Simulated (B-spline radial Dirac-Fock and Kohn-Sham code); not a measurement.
**Magnetic form factor of the 6d shell of Th**

System: the Th atom, [Rn] 6d1 7s2 7p1 (an excited configuration).

Method: Dirac-Fock orbitals of the configuration average with a finite nucleus. Computed with a radial finite-basis atomic code. ⟨j_K⟩ is the integral of the 6d radial density with the spherical Bessel function j_K(4πsr), s = sin θ/λ.

| s (Å⁻¹) | ⟨j0⟩ | ⟨j2⟩ | ⟨j4⟩ |
| --- | --- | --- | --- |
| 0 | 1.0000 | 0.0000 | 0.0000 |
| 0.09 | 0.5558 | 0.1562 | 0.0147 |
| 0.11 | 0.4131 | 0.1935 | 0.0272 |
| 0.13 | 0.2851 | 0.2180 | 0.0428 |
| 0.16 | 0.1341 | 0.2284 | 0.0687 |
| 0.2 | 0.0134 | 0.2025 | 0.0986 |
| 0.25 | -0.0392 | 0.1391 | 0.1172 |
| 0.3 | -0.0347 | 0.0758 | 0.1131 |
| 0.37 | -0.0042 | 0.0174 | 0.0845 |
| 0.46 | 0.0196 | -0.0075 | 0.0415 |
| 0.57 | 0.0186 | -0.0023 | 0.0085 |
| 0.7 | 0.0055 | 0.0086 | -0.0024 |
| 0.87 | -0.0028 | 0.0101 | 0.0017 |
| 1.07 | -0.0010 | 0.0038 | 0.0064 |
| 1.32 | 0.0028 | -0.0006 | 0.0049 |

Radial moments of the shell: ⟨r²⟩ = 9.818, ⟨r⁴⟩ = 164.4, ⟨r⁶⟩ = 4497 in powers of bohr.
